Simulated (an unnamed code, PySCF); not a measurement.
CH5InO3 (SMILES C[O][In]([OH])[OH]), singlet, at a GFN2-xTB geometry (such geometries of metal compounds can be far from the true shape) (all electrons, no relativity). Base run: CASSCF(4,5)/STO-3G (PySCF).

The PySCF input:
```python
from pyscf import gto, scf, mcscf
import numpy

mol = gto.Mole()
mol.atom = '''
    In    0.054536    0.261058    0.138017
    O     1.125404    1.877622    0.042534
    H     1.706271    1.864364   -0.717588
    O    -1.209875    0.049016    1.600199
    H    -1.168119    0.824473    2.160262
    O     0.288820   -1.135941   -1.263631
    C    -0.475158   -2.314838   -1.242414
    H    -1.544557   -2.116868   -1.361112
    H    -0.129332   -2.906602   -2.095607
    H    -0.320347   -2.893766   -0.327142
'''
mol.basis = 'sto-3g'
mol.charge = 0
mol.spin = 0
mol.verbose = 4
mol.build()

mf = scf.RHF(mol)
mf.kernel()
mc = mcscf.CASSCF(mf, 5, 4)
mc.fix_spin_(ss=0.0)
mc.kernel()
occ = numpy.linalg.eigvalsh(mc.fcisolver.make_rdm1(mc.ci, mc.ncas, mc.nelecas))[::-1]
ss = mc.fcisolver.spin_square(mc.ci, mc.ncas, mc.nelecas)[0]
print('natural occupations', occ.round(4), ' <S^2>', round(ss, 4))
```

Programs used: unnamed code, PySCF; a row that names a program was run with it.

Each row names what was changed in the base input (with any setting that the change needs).

| change | ΔE vs base (mEh) | natural occupations | <S^2> of the state | outcome |
|---|---|---|---|---|
| base | 0.000 | 1.97 1.97 0.03 0.03 0.00 | 0.00 | converged |
| orbitals = fixed (CASCI) | [?] | 1.99 1.98 0.02 0.01 0.00 | 0.00 | converged |
| active space = 10 electrons, 8 orbitals | - | - | - | not converged |
| correction = SC-NEVPT2 | -157.2 | 1.97 1.97 0.03 0.03 0.00 | 0.00 | converged |
| solver = newton | 0.000 | 1.97 1.97 0.03 0.03 0.00 | 0.00 | converged |
| active space = 8 electrons, 7 orbitals | -5.898 | 1.99 1.98 1.97 1.96 0.05 0.03 0.02 | 0.00 | converged |
| active space = 2 electrons, 2 orbitals | [?] | [?] | 0.00 | converged |
| orbitals = fixed (CASCI); correction = SC-NEVPT2 | [?] | 1.99 1.98 0.02 0.01 0.00 | 0.00 | converged |
| code = unnamed | 0.013 | - | - | converged |
| code = unnamed; correction = SC-NEVPT2, all electrons | -157.1 | - | - | converged |
| start = MP2 natural orbitals | 0.000 | 1.97 1.97 0.03 0.03 0.00 | 0.00 | converged |

### Question
Fill in the missing entries.

### Answer

- orbitals = fixed (CASCI), ΔE vs base (mEh): 35.370
- active space = 2 electrons, 2 orbitals, ΔE vs base (mEh): 43.284
- active space = 2 electrons, 2 orbitals, natural occupations: 2.00 0.00
- orbitals = fixed (CASCI); correction = SC-NEVPT2, ΔE vs base (mEh): -151.9

Active orbitals are taken around the Fermi level unless the row says otherwise; CASSCF can end in different local minima, and two programs can end on different orbitals. State-averaged rows give the lowest state.
